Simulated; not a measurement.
CH4FInS, SMILES `[CH3][In]([F])[SH]`. Charge 0, multiplicity 1. In takes the def2 core potential.

Cartesian coordinates in Å:
```
C -0.380 1.182 -0.986
In 0.039 -0.432 0.332
F -1.473 -1.585 0.822
S 1.950 -1.276 1.447
H -0.301 2.123 -0.442
H 0.335 1.184 -1.809
H -1.392 1.062 -1.369
H 1.221 -2.258 2.005
```

Problem. What are the harmonic wavenumbers in cm⁻¹ at PBE0-D4/def2-TZVP (finite differences of forces, unscaled)? (Best estimate.)

Solution. Computed: 12, 88, 117, 126, 268, 354, 526, 570, 661, 728, 752, 1198, 1448, 1449, 2707, 3074, 3171, 3183.

Wall-clock time of a run on this molecule: PBE0-D4/def2-TZVP vibrational analysis, 90 s. It ran on 4 threads of Arm Neoverse V1. Shared host; development build.
